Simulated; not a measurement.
Reactions of `F[SiH](F)O[SiH2]S`.

Program: an electronic-structure code. Geometries: PBE0-D4/def2-TZVP. ΔE: electronic, gas phase. CCSD(T)/CBS adds triple-zeta CCSD(T) − MP2 to the extrapolated MP2 energy (def2 sets, frozen cores). This one scheme is used for every species. Functionals use def2-TZVPP. Elements past krypton have def2 core potentials. For Cd, Ga outer-core shells are correlated without core-valence functions, which leaves a few kJ/mol of doubt a bond. Scalar relativity is left out up to krypton. One conformer a species, not always the lowest.

```json
{"reaction": "`F[SiH](F)O[SiH2]S` + `O[SiH2]OCS` → `SCO[SiH2]S` + `O[SiH2]O[SiH](F)F`", "B2PLYP (eV)": "0.02", "HF/CBS(def2) (eV)": "0.02"}
{"reaction": "`F[SiH](F)O[SiH2]S` + `C[SiH](F)[SiH2]F` → `C[SiH](F)[SiH2]S` + `F[SiH2]O[SiH](F)F`", "B2PLYP (eV)": "-0.23", "HF/CBS(def2) (eV)": "-0.22"}
{"reaction": "`F[SiH](F)O[SiH2]S` + `O[SiH2][SiH3]` → `[SiH3][SiH2]O[SiH2]S` + `O[SiH](F)F`", "B2PLYP (eV)": "-0.04", "HF/CBS(def2) (eV)": "0.02"}
{"reaction": "`F[SiH](F)O[SiH2]S` + H₂ → `F[SiH](F)O[SiH3]` + H₂S", "B2PLYP (eV)": "0.42", "HF/CBS(def2) (eV)": "0.23"}
{"reaction": "`F[SiH](F)O[SiH2]S` + NH₃ → `N[SiH2]S` + `O[SiH](F)F`", "B2PLYP (eV)": "0.63", "HF/CBS(def2) (eV)": "0.73"}
{"reaction": "`F[SiH](F)O[SiH2]S` + `BN` → `BN[SiH](F)F` + `O[SiH2]S`", "B2PLYP (eV)": "0.77", "HF/CBS(def2) (eV)": "0.87"}
{"reaction": "`F[SiH](F)O[SiH2]S` + `O=COC[SiH3]` → `O=COC[SiH2]S` + `F[SiH](F)O[SiH3]`", "B2PLYP (eV)": "0.09", "HF/CBS(def2) (eV)": "0.08"}
{"reaction": "`F[SiH](F)O[SiH2]S` + `F[SiH2]CS` → `F[SiH2][SiH](F)F` + `SCO[SiH2]S`", "B2PLYP (eV)": "2.57", "HF/CBS(def2) (eV)": "2.81"}
{"reaction": "`F[SiH](F)O[SiH2]S` + `[OH][Cd][OH]` → `O[SiH2]O[SiH](F)F` + `[OH][Cd][SH]`", "B2PLYP (eV)": "-1.41", "HF/CBS(def2) (eV)": "-1.64"}
{"reaction": "`F[SiH](F)O[SiH2]S` + `[F][GaH][Cl]` → `F[SiH](F)O[SiH3]` + `[F][Ga]([SH])[Cl]`", "B2PLYP (eV)": "-0.21", "HF/CBS(def2) (eV)": "-0.24"}
```

(1) Give the CCSD(T)/CBS values in the same order. (Estimate.)

Largest T1 diagnostic: 0.017, for `[OH][Cd][OH]`.

Answers

(1) Computed: 0.01, -0.26, -0.08, 0.48, 0.64, 0.74, 0.08, 2.60, -1.41, -0.20 eV.

Wall times of runs on species here (2 to 13 atoms): PBE0-D4/def2-TZVPP single point (26 runs), 0.05 to 6 s each on 2 to 4 threads, plus one NVIDIA H100 GPU for one of the runs; PBE0-D4/def2-TZVP relaxation (26 runs), 0.15 s to 2.9 min each on 2 to 4 threads, plus one NVIDIA H100 GPU for one of the runs; CCSD(T)/def2-TZVPP single point (26 runs), 0.1 s to 16 min each on 2 to 4 threads, plus one NVIDIA H100 GPU for 3 of the runs; PBE0-D4/def2-TZVP vibrational analysis (18 runs), 0.15 s to 2.7 min each on 2 to 4 threads. They ran on various AMD EPYC, Arm Neoverse and Intel Xeon processors (where recorded). Some hosts and some GPUs were shared with other jobs. The program was a development build.
